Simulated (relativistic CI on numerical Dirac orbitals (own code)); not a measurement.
## Ts81+: q coefficients and field-shift factors

Computed by Dirac-Coulomb-Breit CI, KLI orbitals optimised for each configuration, derivatives by finite differences, unscaled Slater integrals, QED left out (own radial code, finite nucleus).

Configurations in the expansion (outside the closed core [Ar] 3d10): 4s²4p⁶, 4s²4p⁵4d, 4s²4p⁵4f, 4s4p⁶4d, 4s4p⁶4f. Double excitations out of closed p, d and f shells are left out; levels of such configurations are missing from the list, as are those of other unlisted configurations, and high levels can miss mixing partners.

With x = (α/α₀)² − 1 an excitation energy changes as ω = ω₀ + qx; K = 2q/ω₀ is the relative enhancement. Terms are leading LS components, so labels can repeat. The field-shift factor is F = δν/δ⟨r²⟩ for the transition from the lowest level.

Lowest level 4s²4p⁶ ¹S0.

| Level | ω₀ (cm⁻¹) | q (cm⁻¹) | K | F (GHz/fm²) |
| --- | --- | --- | --- | --- |
| 4s²4p⁵4d ³P°0 | 2536459 | 279800 | 0.221 | 821 |
| 4s²4p⁵4d ³P°1 | 2635777 | 292700 | 0.222 | 835 |
| 4s²4p⁵4d ³F°3 | 2650179 | 278900 | 0.211 | 811 |
| 4s²4p⁵4d ³D°2 | 2675021 | 282100 | 0.211 | 828 |
| 4s²4p⁵4d ³F°4 | 4244128 | 2.024e+06 | 0.954 | 1530 |
| 4s²4p⁵4d ¹D°2 | 4283869 | 2.026e+06 | 0.946 | 1560 |
| 4s²4p⁵4d ³D°3 | 4363711 | 2.027e+06 | 0.929 | 1570 |
| 4s²4p⁵4d ¹P°1 | 4637110 | 2.055e+06 | 0.886 | 1520 |
| 4s²4p⁵4f ³D1 | 7232939 | 2.051e+06 | 0.567 | 2270 |
| 4s²4p⁵4f ³G4 | 7308784 | 2.035e+06 | 0.557 | 2450 |
| 4s²4p⁵4f ³D2 | 7326306 | 2.054e+06 | 0.561 | 2380 |
| 4s²4p⁵4f ³F3 | 7363196 | 2.04e+06 | 0.554 | 2450 |
| 4s²4p⁵4f ³G5 | 7808778 | 2.532e+06 | 0.648 | 2710 |

At this charge energies of transitions that change n are usually good to better than 1 %, and those within a shell (Δn = 0) to a few per cent.
